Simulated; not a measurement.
Values are calculated unless marked as measured or tabulated.
Kr, configuration [Ar] 3d10 4s2 4p5.5 5s0.5 (fractional occupations, a model configuration). Code: a radial shooting solver on a logarithmic mesh with Libxc functionals. Model: Dirac Kohn-Sham, LDA (Slater exchange, Perdew-Wang correlation), spin-unpolarised, spherical densities, finite nucleus; open shells are shared between the two j in proportion to 2j + 1; Fermi nuclear charge, rms radius 4.1884 fm.

Spin-orbit splittings of the eigenvalues, e(l+1/2) - e(l-1/2), with zeta = 2 splitting/(2l+1) and mean radii in bohr:

shell,occ.,splitting (eV),zeta (eV),<r> j=l-1/2,<r> j=l+1/2
2p,6,53.73,35.82,0.1575,0.1615
3p,6,7.925,5.283,0.5341,0.5447
3d,10,1.305,0.5219,0.5538,0.5578
4p,5.5,0.6893,0.4595,1.862,1.907

Run time: the run behind this took 0.11 s on one thread (processor not recorded).
